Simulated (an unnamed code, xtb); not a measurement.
## Ranking isomers of C4H11NSe

6 gas-phase structures of C4H11NSe, from a drawn sample of its isomers (lower ones may exist). Each was relaxed with GFN2-xTB; where two conformers were screened, the lower at r2SCAN-D4/def2-SVP is listed:

A. `CNCC[Se]C`, a singlet
B. `CCNCC[SeH]`, a singlet
C. `CC[C@H]([SeH])CN`, a singlet
D. `CC[Se]CCN`, a singlet
E. `CN(C)CC[SeH]`, a singlet
F. `NCCCC[SeH]`, a singlet

Which do you expect lowest at r2SCAN-D4/def2-SVP, and how would the others follow?

Calculated order at r2SCAN-D4/def2-SVP: C (0.0), F (1.6), D (2.8), B (4.5), A (8.2), E (9.7) kcal/mol.

Energies above the lowest of each column, in kcal/mol; the last columns are at B3LYP-D3(BJ)/def2-SVP geometries (a dash: not run or not comparable):

```csv
structure,GFN2-xTB,HF/STO-3G,r2SCAN-D4/def2-SVP,B3LYP-D3(BJ)/def2-SVP,CCSD(T)/def2-SVP + ΔMP2/def2-TZVPP
C,5.8,4.6,0.0,0.0,0.0
F,6.8,2.8,1.6,0.8,1.0
D,9.9,0.1,2.8,2.0,1.6
B,2.5,3.7,4.5,3.3,5.8
A,7.7,0.0,8.2,6.9,8.3
E,0.0,6.1,9.7,8.0,–
```

CCSD(T)/def2-SVP + ΔMP2/def2-TZVPP puts C lowest of those it was run on; GFN2-xTB picks E, HF/STO-3G picks A. Flexible structures stand in one conformer each, not always the lowest. Frequencies (GFN2-xTB) were run for A, B, C, D, F alone. The ΔMP2 step shifts differences by up to 4.1 kcal/mol, which makes them less sure. ΔMP2 is the change of the MP2 energy from the smaller to the larger basis.

Over these structures GFN2-xTB departs from r2SCAN-D4/def2-SVP by 5.0 kcal/mol on average once a common shift is removed. The r2SCAN-D4/def2-SVP energy: about 2.8 s on a shared host (unnamed code, xtb 6.7.1).

Hardware used for the timed runs behind this: 4 threads of Arm Neoverse V1. The machines were shared, and the unnamed code was a development build.
